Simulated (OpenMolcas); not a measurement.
Ni3+ (d7) in a complex was computed by CASSCF with the d shell active (OpenMolcas, ANO-RCC-VDZP on the metal). Its lowest spin-free states, and all those of the highest spin:

```
2S+1  Degeneracy  E (cm-1)
   2           1       0.0
   4           2      3714
   4           1      8375
   2           2      8791
   4           1      9474
   2           1     12083
   2           2     18693
   2           2     21612
   4           2     22062
   2           1     23923
   2           1     24008
   2           1     26694
   4           2     34194
   4           1     37559
   4           1     39252
```

Problem. Is the site octahedral, tetrahedral or cube-like, axial, or of lower symmetry?

Solution. The states with 2S+1 = 4 have orbital degeneracies 2, 1, 1, 2, 2, 1, 1. There are pairs but no triples, so the site is axial: not cubic, but with a proper or improper axis of order three or more. The run had Ni3+ with 5 ligands (cyanide (C-bound), oxide on the axis) in square pyramidal coordination (C4v) at 1.88 Å, the axial distance 1.874 Å. A charge of +0.6 e stands 2.8 Å behind each ligand. Ligand basis ANO-RCC-VDZP.

Without dynamic correlation the repulsion within the d shell is too large (B by tens of per cent), so at a given field states of lower spin stand too high. The least metal-like active orbital is 66 % on the metal (Löwdin) and no ligand orbital is active, so the numbers are rough, and ground spin, moment and any spin crossover can be artefacts of this space; highly charged d ions in such sites are as a rule low spin. Ligand-to-metal charge-transfer states are missing. With cyanide B can be far above the real value. With no ligand orbital active B as a rule stays too high, so bands that hang on it stand too high and its fall with covalency is understated. No π* orbital is active, which lowers the field, and the bond length is a model value, so 10Dq can be off either way by tens of per cent, and charge-transfer states below the high d-d states are missing. No measured value stands beside these numbers; the geometry was imposed, not optimised, and the real ion may take another.

Timing: the OpenMolcas run behind this (10 atoms in its input) took 96 s (wall time) on one thread of Arm Neoverse V1. Command: `OMP_NUM_THREADS=1 MOLCAS_MEM=2457 MOLCAS_PROJECT=a pymolcas a.inp > a.log`. The host was shared with other jobs, which can slow a run.
